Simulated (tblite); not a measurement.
Species: C₄H₁₀GeO₃.
SMILES with atom numbers: `[CH3:1][O:2][C@@H:3]([O:4][GeH3:5])[C:6]([CH3:7])=[O:8]` (hydrogens: H9, H10, H11 on C1; H12 on C3; H13, H14, H15 on Ge5; H16, H17, H18 on C7)

Computed with GFN2-xTB (tblite), gas phase: L-BFGS steps from a force-field or distance-geometry start until the largest atomic force falls under 0.01 eV/Å.

At the end of the run (lengths in Å): Ge5–H15 1.506, C3–C6 1.535, Ge5–H13 1.496, C3–O4 1.364, C1–O2 1.413, C7–H18 1.088, O4–Ge5 1.790, C3–O4–Ge5 125.0°, O2–C3–C6 103.9°, C7–C6–O8 124.9°, C3–C6–C7 115.5°, C1–O2–C3–O4 61°, O2–C3–O4–Ge5 83°, O2–C3–C6–C7 67°, H12–C3–O4–Ge5 -156°, H13–Ge5–O4–C3 -38°.

Problem. These geometries were met on the way; a selection of coordinates is given. Order them by energy above the end point, lowest first.
A. Ge5–H15 1.522, C3–C6 1.538, Ge5–H13 1.507, C3–O4 1.398, C1–O2 1.419, C7–H18 1.091, O4–Ge5 1.804, C3–O4–Ge5 127.9°, O2–C3–C6 108.8°, C7–C6–O8 123.1°, C3–C6–C7 117.1°, C1–O2–C3–O4 50°, O2–C3–O4–Ge5 145°, O2–C3–C6–C7 30°, H12–C3–O4–Ge5 -92°, H13–Ge5–O4–C3 -87°
B. Ge5–H15 1.495, C3–C6 1.540, Ge5–H13 1.481, C3–O4 1.398, C1–O2 1.409, C7–H18 1.090, O4–Ge5 1.773, C3–O4–Ge5 114.8°, O2–C3–C6 112.6°, C7–C6–O8 123.6°, C3–C6–C7 116.4°, C1–O2–C3–O4 116°, O2–C3–O4–Ge5 -114°, O2–C3–C6–C7 -1°, H12–C3–O4–Ge5 5°, H13–Ge5–O4–C3 -171°
C. Ge5–H15 1.569, C3–C6 1.472, Ge5–H13 1.550, C3–O4 1.404, C1–O2 1.377, C7–H18 1.119, O4–Ge5 1.805, C3–O4–Ge5 107.6°, O2–C3–C6 108.3°, C7–C6–O8 115.8°, C3–C6–C7 122.6°, C1–O2–C3–O4 120°, O2–C3–O4–Ge5 -120°, O2–C3–C6–C7 0°, H12–C3–O4–Ge5 -1°, H13–Ge5–O4–C3 -169°
D. Ge5–H15 1.519, C3–C6 1.539, Ge5–H13 1.490, C3–O4 1.395, C1–O2 1.418, C7–H18 1.088, O4–Ge5 1.760, C3–O4–Ge5 122.1°, O2–C3–C6 113.5°, C7–C6–O8 124.4°, C3–C6–C7 117.6°, C1–O2–C3–O4 68°, O2–C3–O4–Ge5 -145°, O2–C3–C6–C7 2°, H12–C3–O4–Ge5 -23°, H13–Ge5–O4–C3 -149°
E. Ge5–H15 1.510, C3–C6 1.526, Ge5–H13 1.500, C3–O4 1.366, C1–O2 1.419, C7–H18 1.089, O4–Ge5 1.784, C3–O4–Ge5 128.5°, O2–C3–C6 108.1°, C7–C6–O8 124.0°, C3–C6–C7 115.8°, C1–O2–C3–O4 49°, O2–C3–O4–Ge5 134°, O2–C3–C6–C7 38°, H12–C3–O4–Ge5 -105°, H13–Ge5–O4–C3 -74°

Solution. E (0.154 eV), A (0.261 eV), D (0.443 eV), B (0.719 eV), C (1.176 eV).

| step | E above end (eV) | rms distance from the end, all atoms (Å) | largest force (eV/Å) | rms shift of all bonds from the end (Å) |
| --- | --- | --- | --- | --- |
| 85 | 0.154 | 0.587 | 0.288 | 0.004 |
| 80 | 0.261 | 0.637 | 0.692 | 0.013 |
| 61 | 0.443 | 0.837 | 0.175 | 0.013 |
| 6 | 0.719 | 1.109 | 0.325 | 0.011 |
| 0 | 1.176 | 1.132 | 3.318 | 0.033 |

Rows stand in the order of the answer.

The GFN2-xTB geometry optimisation behind this (18 atoms in its input) took 2.5 s (wall time) on one thread of Arm Neoverse N1, with a peak memory of 0.18 GiB. The host was shared with other jobs.
